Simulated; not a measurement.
Th VI, 85 electrons, occupied as [Hg] 6p5. All-electron calculation, scalar-relativistic Kohn-Sham, PBE, spin-unpolarised, spherical densities, finite nucleus; Fermi nuclear charge, rms radius 5.7848 fm. Program: a radial shooting solver on a logarithmic mesh with Libxc functionals. Some entries of the table are withheld. Estimate them.

orbital  occ.  eigenvalue (hartree)  r(max) (bohr)  <r^2> (bohr^2)
1s          2             -4040.898       0.008453       0.0002786
2s          2                   (1)            (2)        0.004174
2p          6             -629.1171            (3)        0.003689
3s          2             -189.5300         0.1412         0.02673
3p          6             -155.5144         0.1434         0.02843
3d         10             -124.8904         0.1171         0.02364
4s          2             -48.96981            (4)          0.1242
4p          6             -37.84025         0.3355          0.1442
4d         10             -26.26310         0.3390          0.1581
4f         14             -13.86884         0.2962          0.1609
5s          2             -12.14333         0.6598          0.5430
5p          6              -8.74728         0.7323          0.6891
5d         10              -5.07507         0.8330          0.9703
6s          2              -3.35203          1.399           2.493
6p          5              -2.46649            (5)           3.471

Answer. 
(1) 2s eigenvalue (hartree): -750.8646
(2) 2s r(max) (bohr): 0.04996
(3) 2p r(max) (bohr): 0.04243
(4) 4s r(max) (bohr): 0.3150
(5) 6p r(max) (bohr): 1.636

Timing: the run behind this took 0.11 s on one thread (processor not recorded).
